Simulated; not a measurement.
Basis sets compared for Mn(bpy)Br2 (C₁₀H₈Br₂MnN₂). Charge 0, multiplicity 6. Geometry PBE-D4/def2-SVP. The program on 2 threads of AMD EPYC 7R13 on a shared host and a share (18 GiB) of an NVIDIA H100 80GB HBM3; times are rough, and most runs start from earlier orbitals.

Cartesian coordinates in Å:
```
Mn 0.1274 -1.1822 2.2273
N -1.0870 -1.0274 0.4398
C -2.1228 -1.8493 0.1840
C -2.7563 -1.8893 -1.0617
C -2.2714 -1.0620 -2.0884
C -1.1773 -0.2295 -1.8325
C -0.6016 -0.2274 -0.5470
C 0.5600 0.6085 -0.1699
C 1.0188 1.6984 -0.9351
C 2.1242 2.4287 -0.4875
C 2.7370 2.0682 0.7241
C 2.2151 0.9875 1.4413
N 1.1682 0.2659 0.9972
H -2.4321 -2.5074 1.0120
H -3.6079 -2.5652 -1.2227
H -2.7332 -1.0784 -3.0867
H -0.7588 0.3991 -2.6302
H 0.5019 1.9844 -1.8612
H 2.4960 3.2840 -1.0710
H 3.6022 2.6208 1.1169
H 2.6278 0.6877 2.4181
Br 0.4293 -3.5547 2.2217
Br -0.0595 0.1394 4.2117
```

Single mean-field runs in def2-TZVP are fitted with def2-universal-jkfit.

Binding counts from free atoms (Mn sextet, N quartet, C triplet, H doublet, Br doublet) in the same basis, without a counterpoise term.

```
           level  functions  energy (Eh)  HOMO (eV)  LUMO (eV)  binding per atom (eV)  wall time
 PBE-D4/def2-SVP        303   -6792.1791      -4.44      -3.62                   5.17       10 s
PBE0-D4/def2-SVP        303   -6792.4213      -5.89      -3.02                   5.03        9 s
```

(1) Estimate the rows for PBE-D4/def2-TZVP, PBE0-D4/def2-TZVP (with forces).

## Answers

(1) 
```
                          level  functions  energy (Eh)  HOMO (eV)  LUMO (eV)  binding per atom (eV)  wall time
               PBE-D4/def2-TZVP        561   -6793.4832      -4.64      -3.73                   5.08        7 s
PBE0-D4/def2-TZVP (with forces)        561   -6793.7153      -6.10      -3.06                   4.95       11 s
```
